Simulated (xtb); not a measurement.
xtb was given this input:
```
$ xtb mol.xyz --gfn 2 --uhf 1 --opt vtight --json

# file mol.xyz
6

C     -0.70171226    -0.46223483     0.61529109
C      0.18514965     0.09953730    -0.15928306
C      0.95795281     0.61497291    -0.85422581
H     -0.70756905    -0.25157763     1.70219882
H     -1.49261264    -1.16228623     0.26667206
H      1.72505230     1.07475019    -1.52277431
```

Task: Estimate the dipole moment that GFN2-xTB in xtb returns for this input.

Result: 0.15 D

Task: Give the total energy at the end of the optimisation at the level GFN2-xTB.

Result: -7.803054 Ha
